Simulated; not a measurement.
CdI, doublet, at a GFN2-xTB geometry (such geometries of metal compounds can be far from the true shape) (the spin is typed, not shown lowest) (core potentials on Cd, I).

The program was given this input:
Input:
```yaml
crystal:
  periodic: [false, false, false]
  atoms:
    - {symbol: Cd, position_ang: [-0.00000000, -0.00000000, -1.49381317]}
    - {symbol: I, position_ang: [0.00000000, 0.00000000, 1.35288740]}
basis:
  gaussian:
    orbitals: def2-SVP
hamiltonian:
  xc: {name: B97M-V}
magnetization: {spin_polarized: true, initial_magnetization: 1}
accuracy: high
```

Q: Estimate the total energy that B97M-V/def2-SVP returns for this input.

A: -465.4359 Eh

Q: What <S^2> does B97M-V/def2-SVP give?

A: 0.753

Q: Predict the number of basis functions from B97M-V/def2-SVP.

A: 57
